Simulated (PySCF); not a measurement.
## How methods differ on the ionisation energy of At⁷⁸⁺

At⁷⁸⁺ [He] 2s2 2p3 [2p1/2^2 2p3/2^1, M_J = 3/2] → At⁷⁹⁺ [He] 2s2 2p2 [2p1/2^2, M_J = 0], as a difference of total energies. Computed with PySCF 2.14 in an uncontracted even-tempered set (16 s from 71 bohr⁻², ratio 2.4; 13 p from 92 bohr⁻², ratio 2.4; 5 d from 300 bohr⁻², ratio 2.6; 4 f from 450 bohr⁻², ratio 2.6), with the two-component X2C-1e Hamiltonian. Correlated levels: nothing frozen; the 22 highest virtual spinors dropped. "Screened" scales the spin-orbit matrix elements by Boettger's factors to mimic the two-electron term; Breit and QED terms are absent.

| method | ionisation energy (eV) |
| --- | --- |
| GHF (spin-free) | 23267.3 |
| GMP2 (spin-free) | 23267.6 |
| GHF (screened spin-orbit) | 22446.4 |
| GMP2 (screened spin-orbit) | 22446.9 |

For this ion Breit and QED terms and the two-electron picture change, all absent here, outweigh the correlation shift from GHF to GMP2.

The spin-free rows relax to the high-spin LS determinant and lack the spin-orbit shift.

The labels give the starting determinants; with spin-orbit coupling the two ends relaxed to ⟨J²⟩ = 3.75, ⟨L²⟩ = 2.64, ⟨S²⟩ = 1.45 and ⟨J²⟩ = 0.00, ⟨L²⟩ = 1.33, ⟨S²⟩ = 1.33.

For comparison: 22420 ± 120 eV (theoretical estimate listed by NIST; NIST Atomic Spectra Database, ionization energies).
